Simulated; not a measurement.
Starting geometry of a relaxation: [BH5N]+ (intended: SMILES B[NH3+]), torsions set: H3-B1-N2-H5 = 0 deg.

```xyz
7

B      0.8599     0.0945     0.0004
N     -0.6405    -0.0567    -0.0176
H      1.5226    -0.8625    -0.0100
H      1.2846     1.1775     0.0335
H     -0.8720    -1.0595    -0.0380
H     -1.0979     0.3973    -0.8176
H     -1.0567     0.3094     0.8494
```
Charge +1, spin multiplicity 1.

Q: Describe the outcome of relaxing it with PBE/def2-TZVP, restricted as run.

A: After 6 energy evaluations the energy has fallen by 2.03 kcal/mol and the intended bonds are there. The end point (C1): not proven a minimum (small imaginary modes left: 38i cm⁻¹). The set torsions now read -4°.

Final geometry:
```xyz
7

B      0.9026     0.0963     0.0008
N     -0.6395    -0.0984    -0.0091
H      1.5618    -0.8907     0.0168
H      1.2569     1.2304    -0.0011
H     -0.9530    -1.0790    -0.0693
H     -1.0754     0.4292    -0.7865
H     -1.0534     0.3122     0.8485
```

Bonds are judged by distance (1.2 times the sum of covalent radii, 1.32 for bridging hydrogen, 1.5 where pieces are held stiffly; atoms across a flat four-ring of two O, N, S or halogen bridges, and doubly bridged s-block atoms, are not joined).
